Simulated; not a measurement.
Reactions of C3H10Sn (`CC[CH2][SnH3]`).

Computed with an electronic-structure code on PBE0-D4/def2-TZVP structures; ΔE is electronic, products minus reactants. CCSD(T)/CBS is the MP2 limit (def2-TZVPP, def2-QZVPP) plus CCSD(T) − MP2 in def2-TZVPP, frozen cores. This one scheme is used for every species. Elements past krypton have def2 core potentials. For Sn outer-core shells are correlated without core-valence functions, which leaves a few kJ/mol of doubt a bond. One conformer a species, not always the lowest.

(1) Order these by ΔE at CCSD(T)/CBS, lowest first. (Estimate.)
A. `CC[CH2][SnH3]` + `F[C]1=[CH][AlH]1` → `[SnH3][C]1=[CH][AlH]1` + `CCCF`
B. `CC[CH2][SnH3]` + `CB(C)F` → `C[B](C)[SnH3]` + `CCCF`
C. `CC[CH2][SnH3]` + `CC1=CO1` → `[SnH3][C]1=CO1` + `CCCC`
D. `CC[CH2][SnH3]` + `CC(O)(O)F` → `COC(C)(O)F` + `C[CH2][SnH3]`
E. `CC[CH2][SnH3]` + `CCS` → `CCCCCS` + `[SnH4]`
F. `CC[CH2][SnH3]` + `CCOCC#N` → `CC[O][SnH3]` + `CCCCC#N`
G. `CC[CH2][SnH3]` + H₂ → `[CH3][SnH3]` + `CC`
H. `CC[CH2][SnH3]` + CH₃SH → `C[S][SnH3]` + `CCC`

Largest T1 diagnostic: 0.029, for `CC1=CO1`, so its coupled-cluster energy is less sure.

Results:

(1) F (-94.5 kJ/mol), H (-78.9 kJ/mol), G (-67.1 kJ/mol), C (-13.8 kJ/mol), A (-4.9 kJ/mol), E (+21.0 kJ/mol), D (+55.5 kJ/mol), B (+214.8 kJ/mol).

Wall times of runs on species here: PBE0-D4/def2-TZVP vibrational analysis (18 runs), 0.15 s to 3.1 min each. They ran on 2 to 4 threads of various AMD EPYC, Arm Neoverse and Intel Xeon processors (where recorded), plus one NVIDIA H100 GPU for one of the runs. Some shared hosts and GPUs; development build.
